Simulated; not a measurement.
Results of a calculation; reference values are marked as such.
Pu39+, 55 electrons, occupied as [Kr] 4d10 4f9. Code: a radial shooting solver on a logarithmic mesh with Libxc functionals. Model: non-relativistic Kohn-Sham, LB94 model potential, spin-polarised, spherical densities, point nucleus; open shells are filled with parallel spins first (spin-orbit coupling, left out, can overturn this in heavy ions); relativity is left out, which matters for an element this heavy.

X-ray form factor f0, the Fourier transform of the density (f0(0) = 55):

| sin(theta)/lambda (1/angstrom) | f0 (electrons) |
|---|---|
| 0.05 | 54.931 |
| 0.1 | 54.724 |
| 0.15 | 54.381 |
| 0.2 | 53.906 |
| 0.25 | 53.305 |
| 0.3 | 52.583 |
| 0.4 | 50.808 |
| 0.5 | 48.654 |
| 0.6 | 46.204 |
| 0.8 | 40.767 |
| 1 | 35.181 |
| 1.25 | 28.804 |
| 1.5 | 23.650 |
| 2 | 17.172 |

Timing: the run behind this took 0.33 s (wall time) on one thread (processor not recorded).
